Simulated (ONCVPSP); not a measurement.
# LDA (Perdew-Zunger) ONCV dataset for Dy, scalar-relativistic all-electron reference.

The input file (ONCVPSP 4.0.1):

```
# ATOM AND REFERENCE CONFIGURATION
# atsym  z   nc   nv     iexc    psfile
  Dy 66.00    9    4        3      upf
#
#   n    l    f
    1    0    2.00
    2    0    2.00
    2    1    6.00
    3    0    2.00
    3    1    6.00
    3    2   10.00
    4    0    2.00
    4    1    6.00
    4    2   10.00
    4    3   10.00
    5    0    2.00
    5    1    6.00
    6    0    2.00
#
# PSEUDOPOTENTIAL AND OPTIMIZATION
# lmax
    3
#
#   l,   rc,      ep,       ncon, nbas, qcut
    0    2.35    0.00    4    8    6.70
    1    2.60    0.00    4    7    5.50
    2    2.25    0.33    4    7    4.70
    3    0.90    0.00    4    9   22.00
#
# LOCAL POTENTIAL
# lloc, lpopt,  rc(5),   dvloc0
    3    5    0.90    0.00
#
# VANDERBILT-KLEINMAN-BYLANDER PROJECTORs
# l, nproj, debl
    0    2    0.60
    1    2    3.00
    2    2    2.80
    3    0    1.50
#
# MODEL CORE CHARGE
# icmod, fcfact, rcfact
    3    3.00    1.30
#
# LOG DERIVATIVE ANALYSIS
# epsh1, epsh2, depsh
   -3.00    5.00    0.02
#
# OUTPUT GRID
# rlmax, drl
    6.00    0.01
#
# TEST CONFIGURATIONS
# ncnf
    4
# nvcnf
#   n    l    f
    4
    4    3   10.00
    5    0    2.00
    5    1    6.00
    6    0    1.00
#
    4
    4    3   10.00
    5    0    2.00
    5    1    6.00
    6    0    0.00
#
    4
    4    3    9.00
    5    0    2.00
    5    1    6.00
    6    0    0.00
#
    4
    4    3    8.00
    5    0    2.00
    5    1    6.00
    6    0    0.00
#
```

Command:

```bash
oncvpsp.x < Dy.dat > Dy.out
```

Resulting log (shortened: citation, most of the input echo, consistency checks and plot data are left out):

```
ONCVPSP  (Optimized Norm-Conservinng Vanderbilt PSeudopotential)
scalar-relativistic version 4.0.1

sratom123: lschfb convergence ERROR n,l,iter=   4   3   4
```

The run stopped because the all-electron bound-state solver failed for one shell.

The run took about 0.05 s on one core of a shared server CPU.
